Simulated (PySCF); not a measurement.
## Steps of a relaxation of AcOCl

AcOCl (singlet). PySCF 2.14.0, RKS PBE0, Ac Stuttgart RSC 1997 with ECP60, O def2-SVP, Cl def2-SVP; non-relativistic Hamiltonian with scalar-relativistic core potentials where named; density fitting; no spin-orbit coupling. Origin of the start: template. Columns: position (Å) and force (eV/Å). Energies are counted from the last step; some of the 7 steps are shown. Forces carry noise of the integration grid, about 0.01 to 0.03 eV/Å.

Run from Python with OMP_NUM_THREADS=2. Where DIIS fails, smearing, a level shift and second-order steps follow.
It took 24 s on 2 threads of AMD EPYC 9R45 96-Core Processor (Zen 5), on a shared host, from the converged density of the start.

```xyz
3
step 0  E = 0.085 eV
Ac    0.2157    0.0000   -0.1873    -0.63    0.00   -0.67
O     1.9786    0.0000    0.6017     0.57    0.00    0.52
Cl   -2.3054    0.0000    0.9410     0.07    0.00    0.15
```

```xyz
3
step 2  E = 0.024 eV
Ac    0.2067    0.0000   -0.3282     0.55    0.00    0.45
O     1.9012    0.0000    0.6929    -0.79    0.00   -0.38
Cl   -2.2189    0.0000    0.9906     0.24    0.00   -0.07
```

```xyz
3
step 4  E = 0.000 eV
Ac    0.2089    0.0000   -0.3720     0.07    0.00    0.03
O     1.8264    0.0000    0.7234    -0.07    0.00   -0.04
Cl   -2.1463    0.0000    1.0039     0.00    0.00    0.01
```

**Question.** Where does the relaxation end?

**Answer.** It converges at step 6 in Cs:
```xyz
3
step 6  E = 0
Ac    0.2100    0.0000   -0.3776
O     1.8184    0.0000    0.7269
Cl   -2.1395    0.0000    1.0060
```

**Question.** How did the contacts change?

**Answer.** 
```json
{"contact": "Ac1–O2 (O)", "start (Å)": "1.931", "end (Å)": "1.951"}
{"contact": "Ac1–Cl3 (Cl)", "start (Å)": "2.762", "end (Å)": "2.727"}
```
